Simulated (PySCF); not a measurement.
## Dipole response of Lr⁶⁰⁺ (lawrencium, charge +60)

[Kr] 4d7, high-spin 4F determinant. All numbers are calculated (PySCF 2.14, the spin-free X2C one-electron Hamiltonian (Gaussian nucleus), in an uncontracted even-tempered set (18 s from 9.2 bohr⁻², ratio 2.5; 14 p from 12 bohr⁻², ratio 2.5; 8 d from 12 bohr⁻², ratio 2.5; 4 f from 55 bohr⁻², ratio 2.7; 3 g from 82 bohr⁻², ratio 2.7)). Coupled (time-dependent) response in atomic units; α is the mean over directions.

| method | mean α (bohr³) | C₆ (like pair) | S(−4) |
| --- | --- | --- | --- |
| PBE0 | 0.005434 | 0.0007686 | 8.676e-06 |

S(−4) is the Cauchy moment in α(ω) = α(0) + S(−4) ω² + …

Spin-orbit coupling is absent.

α(iu) at PBE0:

```
u (hartree)  α(iu) (bohr³)
          0       0.005434
       3.00       0.005358
       6.00       0.005147
       12.0       0.004502
       18.0       0.003820
       24.0       0.003241
       30.0       0.002782
       45.0       0.002014
       60.0       0.001561
       90.0       0.001064
        150      0.0006333
```

A single London oscillator, α(iu) = α/(1 + u²/ω²), gives C₆ = (3/4) ω α². Matching the computed C₆ needs ω = 4 × 0.0007686 / (3 × 0.005434²) = 34.7 hartree.

For an ion, C₆ is the dispersion term alone; charge-induced terms of lower order in 1/R come first.

Spin-orbit coupling is strong in this species (close to jj coupling), so the high-spin LS determinant is a model state, not a physical level.
